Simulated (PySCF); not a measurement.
# Stretching RaO

Set-up: basis Ra cc-pVTZ-X2C, O cc-pVTZ-DK; spin-free X2C with a Gaussian nucleus; PySCF 2.14. Energies in eV from Ra + O in their ground configurations at the same level. State: singlet, closed shell.

All columns are BP86. A positive dipole means Ra(−)O(+).

```json
{"R (Å)": "1.763", "E (eV)": "-3.412", "μ (D)": "-5.02", "Mulliken charge on Ra (basis-dependent)": "0.38", "HOMO (eV)": "-3.67", "LUMO (eV)": "-1.71", "Mayer bond order": "2.27", "⟨S²⟩": "0.00"}
{"R (Å)": "1.845", "E (eV)": "-4.239", "μ (D)": "-5.69", "Mulliken charge on Ra (basis-dependent)": "0.44", "HOMO (eV)": "-3.64", "LUMO (eV)": "-1.80", "Mayer bond order": "2.25", "⟨S²⟩": "0.00"}
{"R (Å)": "1.927", "E (eV)": "-4.719", "μ (D)": "-6.30", "Mulliken charge on Ra (basis-dependent)": "0.50", "HOMO (eV)": "-3.60", "LUMO (eV)": "-1.90", "Mayer bond order": "2.23", "⟨S²⟩": "0.00"}
{"R (Å)": "1.988", "E (eV)": "-4.911", "μ (D)": "-6.72", "Mulliken charge on Ra (basis-dependent)": "0.53", "HOMO (eV)": "-3.58", "LUMO (eV)": "-1.98", "Mayer bond order": "2.21", "⟨S²⟩": "0.00"}
{"R (Å)": "2.050", "E (eV)": "-4.994", "μ (D)": "-7.09", "Mulliken charge on Ra (basis-dependent)": "0.55", "HOMO (eV)": "-3.56", "LUMO (eV)": "-2.05", "Mayer bond order": "2.20", "⟨S²⟩": "0.00"}
{"R (Å)": "2.111", "E (eV)": "-4.993", "μ (D)": "-7.42", "Mulliken charge on Ra (basis-dependent)": "0.58", "HOMO (eV)": "-3.56", "LUMO (eV)": "-2.13", "Mayer bond order": "2.19", "⟨S²⟩": "0.00"}
{"R (Å)": "2.193", "E (eV)": "-4.891", "μ (D)": "-7.81", "Mulliken charge on Ra (basis-dependent)": "0.59", "HOMO (eV)": "-3.57", "LUMO (eV)": "-2.24", "Mayer bond order": "2.17", "⟨S²⟩": "0.00"}
{"R (Å)": "2.296", "E (eV)": "-4.653", "μ (D)": "-8.23", "Mulliken charge on Ra (basis-dependent)": "0.61", "HOMO (eV)": "-3.53", "LUMO (eV)": "-2.38", "Mayer bond order": "2.17", "⟨S²⟩": "0.00"}
{"R (Å)": "2.419", "E (eV)": "-4.270", "μ (D)": "-8.67", "Mulliken charge on Ra (basis-dependent)": "0.61", "HOMO (eV)": "-3.38", "LUMO (eV)": "-2.55", "Mayer bond order": "2.16", "⟨S²⟩": "0.00"}
{"R (Å)": "2.583", "E (eV)": "-3.682", "μ (D)": "-9.14", "Mulliken charge on Ra (basis-dependent)": "0.60", "HOMO (eV)": "-3.25", "LUMO (eV)": "-2.76", "Mayer bond order": "2.15", "⟨S²⟩": "0.00"}
```

A fit through these points gives, at Re = 2.079 Å, μ = -7.24 D and dμ/dR = -5.42 D/Å; the reduced mass is 14.94 u.

Task: How strong is the fundamental in the double-harmonic approximation, I = 42.26·(dμ/dR)²/μred km/mol?

Result: I = 42.26·(-5.42)²/14.94 = 83.1 km/mol at BP86.

These are scalar-relativistic numbers at best; spin–orbit coupling would shift them, the dissociation energy most.
